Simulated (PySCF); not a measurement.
The dipole of `F[C@@]1(C#C)C[SiH2]CC1` from its density and from atomic charges.

Coordinates (GFN2-xTB, Å) and charges (e) from the PBE0/pcSseg-1 density (PySCF):

| atom | x | y | z | Mulliken | IAO | Hirshfeld | ESP-fitted |
| --- | --- | --- | --- | --- | --- | --- | --- |
| C1 | 3.229 | 0.555 | -0.109 | -0.3924 | -0.2250 | -0.1025 | -0.2541 |
| C2 | 2.079 | 0.441 | 0.202 | +0.4259 | -0.0389 | -0.0456 | -0.3792 |
| C3 | 0.689 | 0.292 | 0.597 | -0.0597 | +0.3045 | +0.1145 | +0.8367 |
| F4 | 0.518 | 0.903 | 1.846 | -0.3205 | -0.3291 | -0.1050 | -0.3111 |
| C5 | -0.267 | 0.974 | -0.387 | -0.1459 | -0.2581 | -0.0754 | -0.2353 |
| C6 | -1.701 | 0.628 | 0.020 | -0.5088 | -0.5455 | -0.1624 | -0.3226 |
| Si7 | -1.619 | -1.167 | 0.662 | +0.6803 | +0.7425 | +0.3469 | +0.3984 |
| C8 | 0.289 | -1.180 | 0.737 | -0.4456 | -0.5515 | -0.1693 | -0.4551 |
| H9 | 4.234 | 0.652 | -0.392 | +0.0435 | +0.2044 | +0.0949 | +0.2746 |
| H10 | -0.092 | 2.052 | -0.386 | +0.1425 | +0.1541 | +0.0446 | +0.0919 |
| H11 | -0.047 | 0.592 | -1.386 | +0.1316 | +0.1451 | +0.0453 | +0.0931 |
| H12 | -2.020 | 1.298 | 0.818 | +0.1550 | +0.1569 | +0.0389 | +0.0985 |
| H13 | -2.382 | 0.781 | -0.815 | +0.1396 | +0.1522 | +0.0403 | +0.1063 |
| H14 | -2.246 | -1.338 | 1.972 | -0.0741 | -0.1159 | -0.0737 | -0.0953 |
| H15 | -2.106 | -2.152 | -0.308 | -0.0847 | -0.1237 | -0.0795 | -0.1014 |
| H16 | 0.726 | -1.740 | -0.090 | +0.1544 | +0.1617 | +0.0450 | +0.1305 |
| H17 | 0.710 | -1.580 | 1.658 | +0.1590 | +0.1664 | +0.0430 | +0.1241 |

Problem. Compute μ = Σ q r for each scheme (1 e·Å = 4.803 D) and compare with the dipole of the full density.

Solution. The full density gives (-0.21, -0.70, -1.65) D, 1.80 D in size; dipole vectors point from the negative to the positive end.

```tsv
scheme	μx	μy	μz	size (D)	share of the full size (%)	angle to the full dipole (°)
Mulliken	-3.96	-2.86	-2.12	5.33	296	49
IAO	-1.01	-2.04	-2.40	3.31	184	20
Hirshfeld	-0.47	-0.64	-0.79	1.12	62	24
ESP-fitted	-0.24	-0.71	-1.69	1.85	103	1
```

Problem. Which set comes closest?

Solution. Length of the difference vector: ESP-fitted 0.05 D, Hirshfeld 0.90 D, IAO 1.73 D, Mulliken 4.36 D. Closest: ESP-fitted. ESP charges are fitted to the potential around the molecule, whose slowest-falling term is the dipole's. The schemes that divide the density aren't constrained to reproduce the dipole.

Problem. What is left for the Hirshfeld atoms' own dipoles?

Solution. The Hirshfeld atoms' densities add up to the full density, so μ = Σ q r + Σ (atomic dipoles). The atomic dipoles sum to (-0.21, -0.70, -1.65) − (-0.47, -0.64, -0.79) = (0.26, -0.06, -0.86) D, 0.90 D in size.

Problem. With the origin at the mean of the coordinates, (0.000, 0.001, 0.273) Å, which are the largest single terms, by size, of the ESP-fitted dipole along the direction of the full one?

Solution. F4 +2.76, C3 -1.97, H15 -0.79, C2 +0.64, H16 +0.58 D; all 17 atoms together +1.85 D. The single terms depend on the origin, their sum doesn't.

Problem. Give the size of the full dipole in other units.

Solution. 1.80 D = 0.709 au = 0.375 e·Å = 6.01 × 10⁻³⁰ C·m.

The structure is a single GFN2-xTB conformer in the gas phase; no vibrational or solvent corrections.

Run time: the PBE0/pcSseg-1 NMR shielding run behind this (17 atoms in its input) took 35 s of wall time on one thread of Arm Neoverse V1, with a peak memory of 0.77 GiB. The host was shared with other jobs.
